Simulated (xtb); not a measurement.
The xtb input:
```
$ xtb mol.xyz --gfn 2 --chrg 1 --opt vtight --json

# file mol.xyz
2

N      0.04249327     0.05818450    -0.58677988
O     -0.02099462     0.00423798     0.55962636
```

Q: What does this run give for the HOMO-LUMO gap, total energy at the end of the optimisation?

A: 
```json
{
 "HOMO-LUMO gap": "4.85 eV",
 "total_energy_at_the_end_of_the_optimisation": "-6.292990 Ha"
}
```
